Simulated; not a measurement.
Results of a calculation; reference values are marked as such.
Si VIII, 7 electrons, occupied as 1s1 2s2 2p(1/2: 2, 3/2: 2) (not the ground configuration).

Level of theory: Dirac Kohn-Sham, BLYP, spin-unpolarised, spherical densities, finite nucleus; Fermi nuclear charge, rms radius 3.1224 fm (a radial shooting solver on a logarithmic mesh with Libxc functionals).

Energy parts (hartree):
| part | energy |
|---|---|
| total | -197.52036 |
| kinetic | 198.21707 |
| electron-nucleus | -439.40598 |
| Hartree | 56.07168 |
| exchange-correlation | -12.40313 |

Orbitals (lengths in bohr, moments of r in powers of bohr; r(max) is where P^2 peaks):
1s1/2: occ. 1; eigenvalue (hartree) -78.10765; <r> 0.1087; <1/r> 13.90; <r^2> 0.01586; r(max) 0.07151
2s1/2: occ. 2; eigenvalue (hartree) -12.00357; <r> 0.5022; <1/r> 2.937; <r^2> 0.2976; r(max) 0.4175
2p1/2: occ. 2; eigenvalue (hartree) -10.73368; <r> 0.4424; <1/r> 2.910; <r^2> 0.2408; r(max) 0.3365
2p3/2: occ. 2; eigenvalue (hartree) -10.69601; <r> 0.4441; <1/r> 2.895; <r^2> 0.2425; r(max) 0.3379

The highest occupied level is 2p3/2 at -291.05 eV. The electron density at the nucleus is 1088 e/bohr^3. Summed over all electrons, <r^2> = 1.578 bohr^2, which gives a Langevin (diamagnetic) susceptibility term of -1.25 x 10^-6 cm^3/mol. The density falls to 0.001 e/bohr^3 at r = 1.49 bohr.

The run behind this took 0.04 s (wall time) on one thread (processor not recorded).
